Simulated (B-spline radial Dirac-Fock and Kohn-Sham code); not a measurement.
# Md²⁹⁺: scattering cross sections and density moments

System: mendelevium as Md²⁹⁺, configuration 1s2 2s2 2p6 3s2 3p6 3d10 4s2 4p6 4d10 4f14 5s2 5p6 5d4.

Calculated with an atomic code on a B-spline grid, using configuration-average Dirac-Fock orbitals.

```
Sum of ⟨r⟩                          : 19.31 bohr
Sum of ⟨r²⟩                         : 8.366 bohr²
Sum of ⟨1/r⟩                        : 908.26 per bohr
Langevin diamagnetic susceptibility : -6.63 × 10⁻⁶ cm³/mol
Lamb shielding (α²/3)Σ⟨1/r⟩         : 16120 ppm
```

Coherent scattering is the Thomson cross section weighted by f₀², without anomalous dispersion; incoherent scattering is Klein-Nishina weighted by S. The Lamb formula is the non-relativistic shielding expression. Electron correlation is left out.

```tsv
hν (keV)	coherent (b)	incoherent (b)	incoherent per electron (b)
5	3030	2.286	0.0318
8.0478	2550	4.764	0.0662
10	2249	6.360	0.0883
17.4793	1399	11.72	0.163
20	1211	13.16	0.183
100	122.9	26.71	0.371
200	37.74	25.62	0.356
1000	1.924	14.92	0.207
```

Incoherent scattering overtakes coherent scattering between 200 and 1000 keV.
